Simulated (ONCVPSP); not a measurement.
Building the ONCV potential for copper (Cu) (PW91, scalar-relativistic).

Input for ONCVPSP 4.0.1:

```
# ATOM AND REFERENCE CONFIGURATION
# atsym  z   nc   nv     iexc    psfile
  Cu 29.00    5    2  -109134      upf
#
#   n    l    f
    1    0    2.00
    2    0    2.00
    2    1    6.00
    3    0    2.00
    3    1    6.00
    3    2   10.00
    4    0    1.00
#
# PSEUDOPOTENTIAL AND OPTIMIZATION
# lmax
    2
#
#   l,   rc,      ep,       ncon, nbas, qcut
    0    2.05    0.00    5    8    2.90
    1    2.10    0.05    4    8    4.60
    2    0.75    0.00    4    8   11.60
#
# LOCAL POTENTIAL
# lloc, lpopt,  rc(5),   dvloc0
    4    5    0.50    4.00
#
# VANDERBILT-KLEINMAN-BYLANDER PROJECTORs
# l, nproj, debl
    0    1    0.40
    1    2    3.80
    2    3    2.50
#
# MODEL CORE CHARGE
# icmod, fcfact, rcfact
    3    4.50    1.50
#
# LOG DERIVATIVE ANALYSIS
# epsh1, epsh2, depsh
   -2.00    5.00    0.02
#
# OUTPUT GRID
# rlmax, drl
    6.00    0.01
#
# TEST CONFIGURATIONS
# ncnf
    4
# nvcnf
#   n    l    f
    2
    3    2   10.00
    4    0    0.00
#
    2
    3    2    9.00
    4    0    0.00
#
    2
    3    2    8.00
    4    0    0.00
#
    2
    3    2   10.00
    4    0    0.50
#
```

Command:

```bash
oncvpsp.x < Cu.dat > Cu.out
```

The program printed (shortened: citation, most of the input echo, consistency checks and plot data are left out):

```
ONCVPSP  (Optimized Norm-Conservinng Vanderbilt PSeudopotential)
scalar-relativistic version 4.0.1

#   n    l    f        energy (Ha)
    1    0    2.00    -3.2534232E+02
    2    0    2.00    -3.9053432E+01
    2    1    6.00    -3.3713534E+01
    3    0    2.00    -4.2151424E+00
    3    1    6.00    -2.6529891E+00
    3    2   10.00    -1.8793760E-01
    4    0    1.00    -1.7138436E-01

Reference configufation results
  iterations    36
  all-electron total energy (Ha)   -1.65525668D+03

Begin loop to  construct optimized pseudo wave functions
and semi-local pseudopoentials for all angular momenta

Calculating optimized projector #   1

 for l=   0

    Fraction of norm inside rc  0.252840
    Optimizing pswf for qcut=   2.89 a_B^-1,  ecut=   4.18 Ha
    Residual kinetic energy error=  3.36D-03 Ha

    Energy error per electron        Cutoff
         Ha          eV             Ha
         0.01000     0.27211        3.07
         0.00100     0.02721        6.56
         0.00010     0.00272       26.23
         0.00001     0.00027       34.30

   Wellstate for l =  1  n =  4
     eigenvalue =   0.0500
     asymptotic potential =   0.5500
     half-point radius =  5.7395

   Wellstate for l =  1  n =  6
     eigenvalue =   3.8500
     asymptotic potential =   4.3500
     half-point radius =  3.3031

Calculating optimized projector #   1

 for l=   1

    Fraction of norm inside rc  0.160311
    Optimizing pswf for qcut=   4.59 a_B^-1,  ecut=  10.56 Ha
    Residual kinetic energy error=  2.47D-06 Ha

    Energy error per electron        Cutoff
         Ha          eV             Ha
         0.01000     0.27211        0.99
         0.00100     0.02721        4.00
         0.00010     0.00272        6.55
         0.00001     0.00027        8.55

Calculating optimized projector #   2

 for l=   1

    Fraction of norm inside rc  0.167332
    Optimizing pswf for qcut=   4.59 a_B^-1,  ecut=  10.56 Ha
    Residual kinetic energy error=  2.06D-03 Ha

    Energy error per electron        Cutoff
         Ha          eV             Ha
         0.01000     0.27211        9.09
         0.00100     0.02721       14.07
         0.00010     0.00272       56.43
         0.00001     0.00027       65.82

   Wellstate for l =  2  n =  4
     eigenvalue =   2.3121
     asymptotic potential =   2.8121
     half-point radius =  1.9571

   Wellstate for l =  2  n =  5
     eigenvalue =   4.8121
     asymptotic potential =   5.3121
     half-point radius =  2.1738

Calculating optimized projector #   1

 for l=   2

    Fraction of norm inside rc  0.408282
    Optimizing pswf for qcut=  11.58 a_B^-1,  ecut=  67.01 Ha
    Residual kinetic energy error=  9.44D-02 Ha

    Energy error per electron        Cutoff
         Ha          eV             Ha
         0.01000     0.27211      308.90
         0.00100     0.02721      415.44
         0.00010     0.00272      547.26

Calculating optimized projector #   2

 for l=   2

    Fraction of norm inside rc  0.113217
    Optimizing pswf for qcut=  11.58 a_B^-1,  ecut=  67.01 Ha
    Residual kinetic energy error=  4.91D-02 Ha

    Energy error per electron        Cutoff
         Ha          eV             Ha
         0.01000     0.27211       84.76
         0.00100     0.02721      355.86
         0.00010     0.00272      551.81
         0.00001     0.00027      718.27

Calculating optimized projector #   3

 for l=   2

    Fraction of norm inside rc  0.056075
    Optimizing pswf for qcut=  11.58 a_B^-1,  ecut=  67.01 Ha
    Residual kinetic energy error=  5.11D-02 Ha

    Energy error per electron        Cutoff
         Ha          eV             Ha
         0.01000     0.27211       84.37
         0.00100     0.02721      234.01
         0.00010     0.00272      541.01
         0.00001     0.00027      673.73

Construct Vanderbilt / Kleinmman-Bylander projectors

B matrix Hermiticity error, ll=   1
   1   2   -1.2985E-04

  Orthonormal projector coefficients  8.2950E+00  5.3885E-01

B matrix Hermiticity error, ll=   2
   1   2    4.2678E-04
   1   3   -6.7093E-04
   2   3    2.0963E-04

  Orthonormal projector coefficients -3.6012E+02 -3.1765E+01 -1.1928E+01

Model core correction analysis
  based on d2Exc/dn_idn_j

d2excae - all-electron derivatives

   -2.440993D-02   -7.355769D-03
   -7.352750D-03   -3.567303D-02

d2excps - pseudofunction derivatives with no core correction

   -4.024178D-02   -7.807912D-03
   -7.804508D-03   -3.638094D-02

rms 2nd derivative error    7.930273E-03

rmatch, rhocmatch    0.9114    8.8071

Teter function model core charge with specified parameters

d2excps - pseudofunction derivatives with core correction

   -2.811091D-02   -7.187161D-03
   -7.184086D-03   -3.574566D-02

rms 2nd derivative error    1.854682E-03

Pseudoatom total energy  -50.530646

Diagnostic tests using Vanderbilt-Kleinman-Bylander pseudopotentials
  1 or more projectors used as specified by nproj input data

   l    rcore       rmatch      e in        delta e   norm test  slope test

   0   2.0560153   2.1184403  -0.1713844  -0.0000005   1.0000001   0.9999895

   1   2.1058055   2.1697423   0.0500000   0.0000017   1.0000616   1.0000616
   1   2.1058055   2.1697423   3.8500000   0.0000552   1.0001645   1.0001645

   2   0.7526024   0.7754530  -0.1879376   0.0000498   1.0001701   1.0001506
   2   0.7526024   0.7754530   2.3120624   0.0000010   1.0004612   1.0004612
   2   0.7526024   0.7754530   4.8120624  -0.0000402   1.0006004   1.0006004

 Testing for bound ghosts
   n   l    E NL Schr. Eq   E Basis Diag.   E Cutoff

       0                      -20.188853     44.06  WARNING - GHOST(-)
   1   0       -0.171385       -0.159375     44.06

       1                       -2.676578     67.63  WARNING - GHOST(-)
   2   1       -0.027512        0.028073     67.63

       2                      -10.866985    780.98  WARNING - GHOST(-)
   3   2       -0.187888       -0.094832    780.98

 Testing for highly-localized positive-energy ghosts
       l    <radius>/rc     E Basis Diag.   E Cutoff

       0        0.899858        0.932347     44.06  WARNING - GHOST(+)

       2        0.992107      130.053921    780.98  WARNING - GHOST(+)

Test configuration 0

   n   l     f        eae           eps        diff
   1   0  2.0000 -325.34232072
   2   0  2.0000  -39.05343225
   2   1  6.0000  -33.71353376
   3   0  2.0000   -4.21514240
   3   1  6.0000   -2.65298905
   3   2 10.0000   -0.18793760   -0.18788780    4.98D-05
   4   0  1.0000   -0.17138436   -0.17138485   -4.87D-07

    Total energies and differences
      AE_ref= -1.65525668D+03  AE_tst= -1.65525668D+03  dif=  0.00D+00
      PS_ref= -5.05306456D+01  PS_tst= -5.05306456D+01  dif=  1.07D-13
      PSP excitation error= -1.07D-13

Test configuration 1

   n   l     f        eae           eps        diff
   1   0  2.0000 -325.66027715
   2   0  2.0000  -39.36160244
   2   1  6.0000  -34.02254988
   3   0  2.0000   -4.53254437
   3   1  6.0000   -2.97158396
   3   2 10.0000   -0.50531692   -0.50384719    1.47D-03

    Total energies and differences
      AE_ref= -1.65525668D+03  AE_tst= -1.65495516D+03  dif=  3.02D-01
      PS_ref= -5.05306456D+01  PS_tst= -5.02286269D+01  dif=  3.02D-01
      PSP excitation error= -4.97D-04

Test configuration 2

   n   l     f        eae           eps        diff
   1   0  2.0000 -326.28675193
   2   0  2.0000  -40.00041613
   2   1  6.0000  -34.65994335
   3   0  2.0000   -5.15658182
   3   1  6.0000   -3.59055117
   3   2  9.0000   -1.09278998   -1.09758758   -4.80D-03

    Total energies and differences
      AE_ref= -1.65525668D+03  AE_tst= -1.65416750D+03  dif=  1.09D+00
      PS_ref= -5.05306456D+01  PS_tst= -4.94402789D+01  dif=  1.09D+00
      PSP excitation error= -1.19D-03

Test configuration 3

psatom: WARNING lschvkbb convergence error n,l,iter=   3   2   3
ea(ii),et,emin,emax -1.878878E-01 -2.066766E-01 -2.066766E-01 -2.066766E-01
run_config: WARNING for fully non-local PS atom, stg. 1
 WARNING no output for configuration 4

Test configuration 4

   n   l     f        eae           eps        diff
   1   0  2.0000 -325.49274626
   2   0  2.0000  -39.19952107
   2   1  6.0000  -33.86000198
   3   0  2.0000   -4.36545581
   3   1  6.0000   -2.80389286
   3   2 10.0000   -0.33865803   -0.33789848    7.60D-04
   4   0  0.5000   -0.29952411   -0.30001111   -4.87D-04

    Total energies and differences
      AE_ref= -1.65525668D+03  AE_tst= -1.65513941D+03  dif=  1.17D-01
      PS_ref= -5.05306456D+01  PS_tst= -5.04133119D+01  dif=  1.17D-01
      PSP excitation error= -6.90D-05
```

Note: ghosts flagged at negative energy: s at -549.4 eV, p at -72.8 eV, d at -295.7 eV; GHOST(+) flagged for s at 25.4 eV. A true bound ghost makes a file unfit for plane-wave use.

The run took about 4.6 s on one core of a shared server CPU.
